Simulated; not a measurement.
Nudged elastic band run: ClF3GeH2O

Input:

```yaml
crystal:
  periodic: [false, false, false]
  atoms:
    - { symbol: Ge, position_ang: [-0.179054, 0.124016, -0.018205] }
    - { symbol: O, position_ang: [-0.123807, -0.147349, 1.712201] }
    - { symbol: H, position_ang: [-0.746624, 0.411164, 2.202178] }
    - { symbol: F, position_ang: [1.380301, 0.421966, -0.645632] }
    - { symbol: F, position_ang: [-1.16367, 1.498595, -0.320569] }
    - { symbol: F, position_ang: [-0.859198, -1.198072, -0.860874] }
    - { symbol: Cl, position_ang: [1.757471, -2.675262, 1.490095] }
    - { symbol: H, position_ang: [1.035282, -1.766559, 2.068906] }
basis:
  gaussian: { orbitals: def2-SVP }
hamiltonian:
  xc: b3lyp
neb:
  order_check: false
  images: 7
  f_tol: 0.03
  max_iterations: 60
  final_atoms:
    - { symbol: Ge, position_ang: [0.45273749, -0.20269673, -0.07760305] }
    - { symbol: O, position_ang: [-0.42904996, -0.3656198, 2.08061322] }
    - { symbol: H, position_ang: [-1.29444094, -0.78367726, 1.94475125] }
    - { symbol: F, position_ang: [0.94621547, -0.08559068, -1.73022579] }
    - { symbol: F, position_ang: [0.37748865, 1.46135788, 0.33982878] }
    - { symbol: F, position_ang: [-1.08104698, -0.98027781, -0.30407855] }
    - { symbol: Cl, position_ang: [2.03973762, -1.38236863, 0.76595598] }
    - { symbol: H, position_ang: [0.08905966, -0.99262796, 2.60885815] }
  initial_path:
    images:
      - { positions_ang: [[-0.179054, 0.124016, -0.018205], [-0.123807, -0.147349, 1.712201], [-0.746624, 0.411164, 2.202178], [1.380301, 0.421966, -0.645632], [-1.16367, 1.498595, -0.320569], [-0.859198, -1.198072, -0.860874], [1.757471, -2.675262, 1.490095], [1.035282, -1.766559, 2.068906]] }
      - { positions_ang: [[-0.13773911, 0.09408943, -0.01229917], [-0.08734632, -0.11318432, 1.81541636], [-0.78004953, 0.23367799, 2.27049193], [1.42540273, 0.32042035, -0.62937639], [-1.0779441, 1.46778724, -0.3731098], [-0.84642058, -1.24013814, -0.78324265], [1.64909542, -2.5045215, 1.30842351], [0.95570249, -1.58963205, 2.03179621]] }
      - { positions_ang: [[-0.09642422, 0.06416286, -0.00639335], [-0.05088564, -0.07901965, 1.91863172], [-0.81347506, 0.05619199, 2.33880585], [1.47050446, 0.2188747, -0.61312078], [-0.99221821, 1.43697948, -0.42565059], [-0.83364317, -1.28220428, -0.70561129], [1.54071985, -2.33378101, 1.12675202], [0.87612299, -1.41270509, 1.99468643]] }
      - { positions_ang: [[-0.05510932, 0.03423629, -0.00048752], [-0.01442496, -0.04485497, 2.02184707], [-0.8469006, -0.12129402, 2.40711978], [1.5156062, 0.11732905, -0.59686518], [-0.90649231, 1.40617171, -0.47819139], [-0.82086575, -1.32427042, -0.62797994], [1.43234427, -2.16304051, 0.94508053], [0.79654348, -1.23577814, 1.95757664]] }
      - { positions_ang: [[-0.01379443, 0.00430971, 0.00541831], [0.02203571, -0.01069029, 2.12506243], [-0.88032613, -0.29878002, 2.4754337], [1.56070793, 0.01578341, -0.58060957], [-0.82076642, 1.37536395, -0.53073219], [-0.80808833, -1.36633656, -0.55034859], [1.3239687, -1.99230001, 0.76340904], [0.71696398, -1.05885118, 1.92046686]] }
      - { positions_ang: [[0.10283855, -0.0474419, -0.01533703], [-0.0907357, -0.09942267, 2.11395013], [-0.98385483, -0.42000433, 2.34276309], [1.40708481, -0.00956012, -0.86801362], [-0.52120265, 1.39686243, -0.31309195], [-0.876328, -1.26982187, -0.48878108], [1.50291093, -1.83981717, 0.76404578], [0.5599879, -1.04229538, 2.09256468]] }
      - { positions_ang: [[0.21947153, -0.09919351, -0.03609237], [-0.20350712, -0.18815505, 2.10283783], [-1.08738353, -0.54122864, 2.21009248], [1.2534617, -0.03490364, -1.15541768], [-0.22163888, 1.41836091, -0.0954517], [-0.94456766, -1.17330719, -0.42721357], [1.68185316, -1.68733432, 0.76468251], [0.40301182, -1.02573957, 2.26466251]] }
      - { positions_ang: [[0.33610451, -0.15094512, -0.05684771], [-0.31627854, -0.27688742, 2.09172552], [-1.19091224, -0.66245295, 2.07742186], [1.09983859, -0.06024716, -1.44282173], [0.07792488, 1.4398594, 0.12218854], [-1.01280732, -1.0767925, -0.36564606], [1.86079539, -1.53485148, 0.76531925], [0.24603574, -1.00918377, 2.43676033]] }
      - { positions_ang: [[0.45273749, -0.20269673, -0.07760305], [-0.42904996, -0.3656198, 2.08061322], [-1.29444094, -0.78367726, 1.94475125], [0.94621547, -0.08559068, -1.73022579], [0.37748865, 1.46135788, 0.33982878], [-1.08104698, -0.98027781, -0.30407855], [2.03973762, -1.38236863, 0.76595598], [0.08905966, -0.99262796, 2.60885815]] }
```

Command:

```bash
$ dft run input.yaml --threads 4 --pin off --max-ram 5120MiB --backend cpu --events-out ev --progress --plain --runs-dir out
```

Output, in part (warnings, iteration lines, the closing report on the highest movable image, with atoms numbered from 0):

```
NEB end point (image 0): max|allowed force component| = 9.726e-3 eV/Å (the criterion of neb.relax_end_points is 1.000e-2)
NEB end point (image 8): max|allowed force component| = 5.169e-3 eV/Å (the criterion of neb.relax_end_points is 1.000e-2)
NEB iter   1: max|band force component| = 8.793e0 eV/Å  barrier→ = 2.4016 eV  barrier← = 2.8598 eV  Δτ_max = 0.2000 Å  (246 SCF iters)
NEB iter   2: max|band force component| = 3.627e0 eV/Å  barrier→ = 1.0929 eV  barrier← = 1.5512 eV  Δτ_max = 0.2000 Å  (222 SCF iters)
NEB iter   3: max|band force component| = 1.463e0 eV/Å  barrier→ = 0.7728 eV  barrier← = 1.2311 eV  Δτ_max = 0.1941 Å  (212 SCF iters)
NEB iter   4: max|band force component| = 1.009e0 eV/Å  barrier→ = 0.6187 eV  barrier← = 1.0770 eV  Δτ_max = 0.1257 Å  (207 SCF iters)
NEB iter   5: max|band force component| = 7.675e-1 eV/Å  barrier→ = 0.6138 eV  barrier← = 1.0721 eV  Δτ_max = 0.1729 Å  (204 SCF iters)
NEB iter   6: max|band force component| = 1.881e0 eV/Å  barrier→ = 0.6569 eV  barrier← = 1.1151 eV  Δτ_max = 0.0818 Å  (206 SCF iters)
NEB iter   7: max|band force component| = 3.805e-1 eV/Å  barrier→ = 0.6645 eV  barrier← = 1.1227 eV  CI = image 3  Δτ_max = 0.0890 Å  (203 SCF iters)
NEB iter   8: max|band force component| = 2.566e-1 eV/Å  barrier→ = 0.6410 eV  barrier← = 1.0992 eV  CI = image 3  Δτ_max = 0.0888 Å  (207 SCF iters)
NEB iter   9: max|band force component| = 2.318e-1 eV/Å  barrier→ = 0.6183 eV  barrier← = 1.0766 eV  CI = image 3  Δτ_max = 0.0884 Å  (205 SCF iters)
NEB iter  10: max|band force component| = 1.735e-1 eV/Å  barrier→ = 0.6006 eV  barrier← = 1.0588 eV  CI = image 3  Δτ_max = 0.0883 Å  (204 SCF iters)
NEB iter  11: max|band force component| = 2.479e-1 eV/Å  barrier→ = 0.5875 eV  barrier← = 1.0457 eV  CI = image 3  Δτ_max = 0.0443 Å  (203 SCF iters)
NEB iter  12: max|band force component| = 1.031e-1 eV/Å  barrier→ = 0.5829 eV  barrier← = 1.0411 eV  CI = image 3  Δτ_max = 0.0883 Å  (206 SCF iters)
NEB iter  13: max|band force component| = 8.855e-2 eV/Å  barrier→ = 0.5790 eV  barrier← = 1.0373 eV  CI = image 3  Δτ_max = 0.0744 Å  (204 SCF iters)
NEB iter  14: max|band force component| = 1.009e-1 eV/Å  barrier→ = 0.5785 eV  barrier← = 1.0368 eV  CI = image 3  Δτ_max = 0.0374 Å  (207 SCF iters)
NEB iter  15: max|band force component| = 3.630e-2 eV/Å  barrier→ = 0.5783 eV  barrier← = 1.0365 eV  CI = image 3  Δτ_max = 0.0743 Å  (194 SCF iters)
NEB iter  16: max|band force component| = 4.523e-2 eV/Å  barrier→ = 0.5782 eV  barrier← = 1.0364 eV  CI = image 3  Δτ_max = 0.0374 Å  (195 SCF iters)
NEB iter  17: max|band force component| = 4.552e-2 eV/Å  barrier→ = 0.5781 eV  barrier← = 1.0364 eV  CI = image 3  Δτ_max = 0.0373 Å  (185 SCF iters)
NEB iter  18: max|band force component| = 3.798e-2 eV/Å  barrier→ = 0.5781 eV  barrier← = 1.0363 eV  CI = image 3  Δτ_max = 0.0375 Å  (174 SCF iters)
NEB iter  19: max|band force component| = 4.661e-2 eV/Å  barrier→ = 0.5781 eV  barrier← = 1.0363 eV  CI = image 3  Δτ_max = 0.0375 Å  (175 SCF iters)
NEB iter  20: max|band force component| = 4.207e-2 eV/Å  barrier→ = 0.5781 eV  barrier← = 1.0363 eV  CI = image 3  Δτ_max = 0.0375 Å  (183 SCF iters)
NEB iter  21: max|band force component| = 5.937e-2 eV/Å  barrier→ = 0.5781 eV  barrier← = 1.0363 eV  CI = image 3  Δτ_max = 0.0188 Å  (176 SCF iters)
NEB iter  22: max|band force component| = 6.073e-2 eV/Å  barrier→ = 0.5781 eV  barrier← = 1.0363 eV  CI = image 3  Δτ_max = 0.0374 Å  (169 SCF iters)
NEB iter  23: max|band force component| = 6.615e-2 eV/Å  barrier→ = 0.5781 eV  barrier← = 1.0363 eV  CI = image 3  Δτ_max = 0.0746 Å  (180 SCF iters)
NEB iter  24: max|band force component| = 7.851e-2 eV/Å  barrier→ = 0.5781 eV  barrier← = 1.0363 eV  CI = image 3  Δτ_max = 0.0738 Å  (176 SCF iters)
NEB iter  25: max|band force component| = 1.086e-1 eV/Å  barrier→ = 0.5781 eV  barrier← = 1.0363 eV  CI = image 3  Δτ_max = 0.0378 Å  (166 SCF iters)
NEB iter  26: max|band force component| = 4.195e-2 eV/Å  barrier→ = 0.5781 eV  barrier← = 1.0363 eV  CI = image 3  Δτ_max = 0.0760 Å  (177 SCF iters)
NEB iter  27: max|band force component| = 5.937e-2 eV/Å  barrier→ = 0.5781 eV  barrier← = 1.0363 eV  CI = image 3  Δτ_max = 0.0378 Å  (174 SCF iters)
NEB iter  28: max|band force component| = 5.158e-2 eV/Å  barrier→ = 0.5781 eV  barrier← = 1.0363 eV  CI = image 3  Δτ_max = 0.0375 Å  (172 SCF iters)
NEB iter  29: max|band force component| = 5.620e-2 eV/Å  barrier→ = 0.5781 eV  barrier← = 1.0363 eV  CI = image 3  Δτ_max = 0.0369 Å  (164 SCF iters)
NEB iter  30: max|band force component| = 8.041e-2 eV/Å  barrier→ = 0.5781 eV  barrier← = 1.0363 eV  CI = image 3  Δτ_max = 0.0184 Å  (151 SCF iters)
NEB iter  31: max|band force component| = 4.091e-2 eV/Å  barrier→ = 0.5781 eV  barrier← = 1.0363 eV  CI = image 3  Δτ_max = 0.0369 Å  (150 SCF iters)
NEB iter  32: max|band force component| = 2.439e-2 eV/Å  barrier→ = 0.5781 eV  barrier← = 1.0363 eV  CI = image 3  Δτ_max = 0.0000 Å  (347 SCF iters)
Total energy: -79256.57611113 eV, -2912.6254500473 hartree
Atom 0 at     0.086834    -0.204101     0.029503 Å, force    -0.000007    -0.000032     0.000011 eV/Å
Atom 1 at     0.031267    -0.138960     1.889389 Å, force    -0.000025     0.000008     0.000001 eV/Å
Atom 2 at    -0.759481     0.216957     2.330843 Å, force     0.000019     0.000034    -0.000000 eV/Å
Atom 3 at     1.522039     0.358089    -0.717846 Å, force     0.000018     0.000016     0.000023 eV/Å
Atom 4 at    -0.950841     1.172984    -0.139070 Å, force    -0.000023    -0.000001    -0.000007 eV/Å
Atom 5 at    -0.856340    -1.369845    -0.806953 Å, force    -0.000003    -0.000001    -0.000018 eV/Å
Atom 6 at     1.400294    -2.161251     1.050212 Å, force    -0.000035     0.000023     0.000021 eV/Å
Atom 7 at     0.626928    -1.205374     1.992021 Å, force     0.000056    -0.000047    -0.000029 eV/Å
Dipole moment:    -0.284233     0.089982     0.736373 e Å
```

It converged. The profile has 3 maxima (images 3, 5, 7) with wells between them (images 4, 6): this band takes more than one step, which may be the mechanism or a detour left from its start path. A vibrational analysis at the climbing image gives one clearly imaginary mode, 851i cm⁻¹: a first-order saddle point. The orbitals stay closed-shell, which can raise the energy where a bond breaks towards radicals; this wasn't checked here.

Final band (atoms are numbered from 1 in the order of the input):

| image | path coordinate (Å) | energy (kcal/mol) | Ge1–O2 (Å) | Cl7–H8 (Å) | Ge1–Cl7 (Å) |
| --- | --- | --- | --- | --- | --- |
| 0 | 0.00 | 0.0 | 1.75 | 1.30 | 3.72 |
| 1 | 0.46 | 0.8 | 1.76 | 1.30 | 3.30 |
| 2 | 0.91 | 5.9 | 1.79 | 1.34 | 2.88 |
| 3 | 1.37 | 13.3 | 1.86 | 1.55 | 2.57 |
| 4 | 2.77 | -4.7 | 2.17 | 2.31 | 2.21 |
| 5 | 4.17 | -1.2 | 2.18 | 2.69 | 2.19 |
| 6 | 5.57 | -8.1 | 2.29 | 2.99 | 2.15 |
| 7 | 6.97 | -7.5 | 2.82 | 3.28 | 2.12 |
| 8 | 8.37 | -10.6 | 2.34 | 2.71 | 2.15 |

Run time: 4.2 min on 4 threads of Intel(R) Xeon(R) 6975P-C (Granite Rapids) (shared host), peak memory 0.33 GiB.
